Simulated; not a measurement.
Input (B3LYP-D3(BJ)/def2-TZVP):

Input:
```yaml
crystal:
  periodic: [false, false, false]
  atoms:
    - {symbol: Os, position_ang: [-0.00217503, -0.00298204, -0.00182328]}
    - {symbol: O, position_ang: [1.59390461, -0.04407240, 0.00250421]}
    - {symbol: O, position_ang: [-0.76444721, 1.39983479, -0.02493250]}
    - {symbol: O, position_ang: [-0.83604472, -1.36444875, 0.01715897]}
basis:
  gaussian:
    orbitals: def2-TZVP
hamiltonian:
  xc: b3lyp
  dispersion: d3bj
relax: {f_tol: 0.002, max_steps: 150}
```

End of the output:

```
mean field evaluation 2: about -8495.5564 eV, gradient 2.6e2 eV
mean field evaluation 4: about -8611.4296 eV, gradient 9.7e0 eV
mean field evaluation 8: about -8611.6057 eV, gradient 1.4e-1 eV
mean field evaluation 16: about -8611.6329 eV, gradient 2.1e-4 eV
mean field -8611.63287959 eV, -316.4716711505 hartree, gradient 2.4e-5 eV, S^2 0.000000; 0 other end points of the search recorded, 0 dependent functions left out
the calculation of the forces begins
reference -8611.63309885 eV, -316.4716792081 hartree; 20, 20 occupied and 113, 113 virtual orbitals, 852 factors
relax step   1: F+E_penalty+E_count = -8611.77261467 eV  Δ(F+E_penalty+E_count) = +0.000e0 eV  max|allowed force component| = 8.422e0 eV/Å  Δτ_max = 0.0000 Å  (30 SCF iters, accepted)
these checks for a lower state are left out or cut short: starts, cluster_reference, orbital_swaps, neighbouring_geometries, increment
integrals: 0.05 GiB planned
852 factors; their error is unknown
mean field: 0.45 GiB planned
mean field -8612.77653908 eV, -316.5136998616 hartree, gradient 1.2e-5 eV, S^2 0.000000; 0 other end points of the search recorded, 0 dependent functions left out
the calculation of the forces begins
reference -8612.77675968 eV, -316.5137079686 hartree; 20, 20 occupied and 113, 113 virtual orbitals, 852 factors
relax step   2: F+E_penalty+E_count = -8612.91321528 eV  Δ(F+E_penalty+E_count) = -1.141e0 eV  max|allowed force component| = 1.981e-1 eV/Å  Δτ_max = 0.0961 Å  (38 SCF iters, accepted)
these checks for a lower state are left out or cut short: starts, cluster_reference, orbital_swaps, neighbouring_geometries, increment
integrals: 0.05 GiB planned
852 factors; their error is unknown
mean field: 0.45 GiB planned
mean field evaluation 32: about -8612.7766 eV, gradient 2.1e-5 eV
mean field -8612.77661224 eV, -316.5137025503 hartree, gradient 2.1e-5 eV, S^2 0.000000; 0 other end points of the search recorded, 0 dependent functions left out
the calculation of the forces begins
reference -8612.77683282 eV, -316.5137106564 hartree; 20, 20 occupied and 113, 113 virtual orbitals, 852 factors
relax step   3: F+E_penalty+E_count = -8612.91319474 eV  Δ(F+E_penalty+E_count) = +2.054e-5 eV  max|allowed force component| = 7.555e-2 eV/Å  Δτ_max = 0.0187 Å  (33 SCF iters, rejected (line search))
these checks for a lower state are left out or cut short: starts, cluster_reference, orbital_swaps, neighbouring_geometries, increment
integrals: 0.05 GiB planned
852 factors; their error is unknown
mean field: 0.45 GiB planned
mean field -8612.77754611 eV, -316.5137368691 hartree, gradient 1.2e-5 eV, S^2 0.000000; 0 other end points of the search recorded, 0 dependent functions left out
the calculation of the forces begins
reference -8612.77776676 eV, -316.5137449778 hartree; 20, 20 occupied and 113, 113 virtual orbitals, 852 factors
relax step   4: F+E_penalty+E_count = -8612.91411836 eV  Δ(F+E_penalty+E_count) = -9.031e-4 eV  max|allowed force component| = 3.858e-4 eV/Å  Δτ_max = 0.0031 Å  (35 SCF iters, accepted)
integrals: 0.05 GiB planned
852 factors; their error is unknown
mean field: 0.45 GiB planned
mean field -8612.77754611 eV, -316.5137368691 hartree, gradient 2.2e-5 eV, S^2 0.000000; 1 other end points of the search recorded, 0 dependent functions left out
the calculation of the forces begins
reference -8612.77776676 eV, -316.5137449778 hartree; 20, 20 occupied and 113, 113 virtual orbitals, 852 factors
Total energy: -8612.91433901 eV, -316.5187639154 hartree
Atom 0 at    -0.002196    -0.002923    -0.001752 Å, force    -0.000169     0.000126    -0.000088 eV/Å
Atom 1 at     1.692977    -0.046691     0.002746 Å, force     0.000386    -0.000097     0.000031 eV/Å
Atom 2 at    -0.811789     1.486877    -0.026395 Å, force    -0.000144     0.000178     0.000026 eV/Å
Atom 3 at    -0.887754    -1.448931     0.018309 Å, force    -0.000073    -0.000207     0.000032 eV/Å
Dipole moment:    -0.000002    -0.000002     0.000015 e Å
```
